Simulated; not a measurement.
Final energies of RuH4 in kcal/mol relative to the state "singlet", each level at its own relaxed geometry (unnamed code in def2-TZVP with def2 ECPs; no orbitals frozen; open shells unrestricted; singlets unrestricted at PBE, unrestricted at r2SCAN, unrestricted at B3LYP (VWN5), unrestricted at PBE0, unrestricted at CCSD(T)). Saddle points were followed down their imaginary modes. A star marks a level that ends at another structure (bonds, symmetry or shape) than CCSD(T). Multiplicity 3 is not shown (unconverged, doubtful, dissociated or too high). A few starts can't show that the lowest structure is among them.

The multiplicity alone is fixed; the levels may sit in different spatial states of the open shells.

CCSD(T) started from a stationary point reached with PBE0/def2-TZVP with def2 ECPs, and so inherits that basin.

The structure taken as zero, at CCSD(T)/def2-TZVP with def2 ECPs:

```xyz
5

Ru     0.0834    -0.1056    -0.7477
H      1.1720     0.0416     0.3179
H     -0.0176     1.2148     0.0196
H     -1.2139     0.0112     0.0558
H     -0.0240    -1.1620     0.3544
```
Charge 0, spin multiplicity 1.

```csv
state,ends at CCSD(T) as,PBE,r2SCAN,B3LYP (VWN5),PBE0,CCSD(T)
singlet,"bonds of the start, four-coordinate with largest angles of 103° and 103° (C4v)",0.0,0.0,0.0,0.0,0.0
quintet,"bonds of the start, four-coordinate with largest angles of 142° and 132° (Cs)",56.8,48.4*,51.5,50.5,(withheld)
```

Question: Estimate the withheld CCSD(T) energies.

Answer: 
- quintet, CCSD(T): 48.5

* quintet, r2SCAN: same bonds, four-coordinate with largest angles of 137° and 137° (Cs); against CCSD(T): sorted bond angles differing by up to 36°.

Frozen orbitals beyond the core potentials: 0. Spin–orbit coupling is left out, which matters for heavy atoms.
